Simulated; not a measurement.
`[AlH2][O]C=S`, charge 0, multiplicity 1.

Question: Give a relaxed structure at PBE0-D4/def2-TZVP. (Estimate.)

Answer: Computed: 
Z-matrix (Å, degrees):
```
Al
O 1 1.725
H 1 1.577 2 116.8
H 1 1.569 2 115.0 3 -180.0
C 2 1.319 1 132.6 3 -0.0
S 5 1.612 2 125.1 1 180.0
H 5 1.097 2 114.2 1 -0.0
```
Point group Cs.

Wall-clock time of a run on this molecule: PBE0-D4/def2-TZVP vibrational analysis, 33 s. It ran on 2 threads of AMD EPYC 9R45. Shared host; development build.
